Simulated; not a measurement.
```yaml
crystal:
  periodic: [false, false, false]
  atoms:
    - {symbol: C, position_ang: [-1.312549, -0.546641, 0.828897]}
    - {symbol: Ge, position_ang: [0.543513, 0.029549, 0.708529]}
    - {symbol: C, position_ang: [0.943648, 0.468785, -1.096836]}
    - {symbol: C, position_ang: [1.180756, 0.742508, -2.243626]}
    - {symbol: F, position_ang: [1.434128, 1.032412, -3.454397]}
    - {symbol: H, position_ang: [-1.561063, -0.803981, 1.859340]}
    - {symbol: H, position_ang: [-1.472535, -1.421050, 0.197677]}
    - {symbol: H, position_ang: [-1.973200, 0.253875, 0.495222]}
    - {symbol: H, position_ang: [0.795878, 1.281870, 1.563903]}
    - {symbol: H, position_ang: [1.504523, -1.088625, 1.144191]}
basis:
  gaussian: {orbitals: x2c-TZVPPall, nuclear_model: gaussian}
magnetization: {spin_polarized: true, initial_magnetization: 1}
hamiltonian: {xc: {name: B2GP-PLYP}}
accuracy: high
```

```sh
$ dft run in.yaml --threads 4 --pin off --events-out ev --progress --plain --max-ram 10444MiB
```

Output, abridged:

```
Error: a molecule whose nuclei and cores have a total charge of 64 cannot have a net charge of 0 together with 1 unpaired electrons
```

Question: Something in this input is off. What?

Answer: The number of unpaired electrons doesn't fit the electron count. The input was rejected before any iteration.
